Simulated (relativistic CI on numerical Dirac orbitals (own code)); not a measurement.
## Calculated levels, Ac31+

These numbers are calculated, not measured: Dirac-Coulomb-Breit CI, orbitals from a KLI potential per configuration, model QED, unscaled Slater integrals (own radial code, finite nucleus).

Configurations in the expansion (outside the closed core [Ar] 3d10): 4s²4p⁶4d¹⁰4f¹², 4s²4p⁶4d¹⁰4f¹¹5s, 4s²4p⁶4d⁹4f¹³, 4s²4p⁶4d¹⁰4f¹⁰5s², 4s²4p⁶4d¹⁰4f¹¹5p, 4s²4p⁶4d⁸4f¹⁴, 4s²4p⁶4d¹⁰4f¹⁰5s5p, 4s²4p⁶4d¹⁰4f¹⁰5p², 4s²4p⁶4d¹⁰4f¹¹5d, 4s²4p⁵4d¹⁰4f¹³, 4s²4p⁶4d¹⁰4f¹⁰5s5d, 4s²4p⁶4d⁹4f¹¹5s², 4s²4p⁶4d⁹4f¹²5s, 4s²4p⁶4d¹⁰4f¹¹5f, 4s4p⁶4d¹⁰4f¹³, 4s²4p⁶4d¹⁰4f¹¹6s, 4s²4p⁶4d⁹4f¹²5p, 4s²4p⁴4d¹⁰4f¹⁴, 4s²4p⁶4d⁸4f¹³5s, 4s²4p⁶4d¹⁰4f¹¹6p, 4s²4p⁶4d¹⁰4f¹¹5g, 4s²4p⁶4d¹⁰4f¹¹6d, 4s²4p⁵4d⁹4f¹⁴, 4s²4p⁶4d¹⁰4f¹¹7s, 4s²4p⁶4d⁸4f¹³5d, 4s²4p⁵4d¹⁰4f¹²5s, 4p⁶4d¹⁰4f¹⁴, 4s4p⁶4d⁹4f¹⁴, 4s4p⁶4d¹⁰4f¹²5s, 4s²4p⁴4d¹⁰4f¹³5s, 4s4p⁵4d¹⁰4f¹⁴, 4s4p⁵4d¹⁰4f¹³5s, 4s4p⁶4d¹⁰4f¹²6s. Levels of other configurations are missing.

The lowest level is 4s²4p⁶4d¹⁰4f¹² ³H6, with 96 % of that term; Hund's rules for 4s²4p⁶4d¹⁰4f¹² give ³H with J = 6, in agreement.

```tsv
No.	Configuration	Term	J	E (cm⁻¹)	%	Next component (%)	Landé g
1	4s²4p⁶4d¹⁰4f¹²	³H	6	0	96	4 ¹I	1.156
2	4s²4p⁶4d¹⁰4f¹²	³F	4	11984	60	36 ¹G	1.137
3	4s²4p⁶4d¹⁰4f¹²	¹D	2	51804	51	30 ³F	0.987
4	4s²4p⁶4d¹⁰4f¹²	³H	5	70771	100		1.029
5	4s²4p⁶4d¹⁰4f¹²	³F	4	84144	36	34 ¹G	1.022
6	4s²4p⁶4d¹⁰4f¹²	³F	3	88068	100		1.079
7	4s²4p⁶4d¹⁰4f¹²	³P	0	116073	72	28 ¹S	
8	4s²4p⁶4d¹⁰4f¹²	³P	2	125329	56	43 ³F	1.134
9	4s²4p⁶4d¹⁰4f¹²	¹I	6	140263	96	4 ³H	1.001
10	4s²4p⁶4d¹⁰4f¹²	³P	1	151849	100		1.497
11	4s²4p⁶4d¹⁰4f¹²	³H	4	152529	65	31 ¹G	0.876
12	4s²4p⁶4d¹⁰4f¹²	¹D	2	192759	48	27 ³F	1.031
13	4s²4p⁶4d¹⁰4f¹²	¹S	0	285218	72	28 ³P	
14	4s²4p⁶4d¹⁰4f¹¹5s	⁵I°	8	1187031	87	12 ³K°	1.229
15	4s²4p⁶4d¹⁰4f¹¹5s	³I°	7	1203272	55	30 ⁵I°	1.128
16	4s²4p⁶4d¹⁰4f¹¹5s	³G°	5	1223758	42	41 ⁵F°	1.246
17	4s²4p⁶4d¹⁰4f¹¹5s	³G°	4	1232289	24	21 ³F°	1.034
18	4s²4p⁶4d¹⁰4f¹¹5s	³H°	6	1233344	51	33 ⁵G°	1.200
19	4s²4p⁶4d¹⁰4f¹¹5s	³H°	5	1241969	29	26 ¹H°	1.039
20	4s²4p⁶4d¹⁰4f¹¹5s	³P°	2	1244331	38	26 ⁵S°	1.478
21	4s²4p⁶4d¹⁰4f¹¹5s	³D°	1	1249690	39	21 ¹P°	0.903
22	4s²4p⁶4d¹⁰4f¹¹5s	⁵I°	7	1260682	65	31 ³I°	1.155
23	4s²4p⁶4d¹⁰4f¹¹5s	⁵I°	6	1265738	55	36 ³I°	1.051
24	4s²4p⁶4d¹⁰4f¹¹5s	³D°	3	1277730	54	27 ⁵F°	1.293
25	4s²4p⁶4d¹⁰4f¹¹5s	³D°	2	1282727	30	25 ¹D°	1.036
26	4s²4p⁶4d¹⁰4f¹¹5s	⁵F°	4	1288733	45	20 ³H°	1.075
27	4s²4p⁶4d¹⁰4f¹¹5s	⁵F°	5	1290988	34	18 ³H°	1.125
28	4s²4p⁶4d¹⁰4f¹¹5s	³F°	4	1294664	39	18 ⁵G°	1.138
29	4s²4p⁶4d¹⁰4f¹¹5s	⁵G°	6	1297960	45	27 ³I°	1.189
30	4s²4p⁶4d¹⁰4f¹¹5s	³F°	3	1301564	29	18 ¹F°	1.059
```

Energies count from the lowest computed level; ° marks odd parity.

The mean weight of the leading LS term, summed over parents, in these 30 levels is 57 %, and that of the leading jj configuration (from the same eigenvectors) 90 %, so jj coupling describes them better and the LS labels are nominal.

At this charge energies of transitions that change n are usually good to better than 1 %, and those within a shell (Δn = 0) to a few per cent. Terms inside the open d or f shell come out 10 to 20 % too wide with unscaled integrals.

LS names give the leading component of a level, which can be under half, so a name can repeat, a term be missing and a line seem to break the LS rules.

Cost: the calculation behind this took 53 s (wall time) on one thread (processor not recorded).
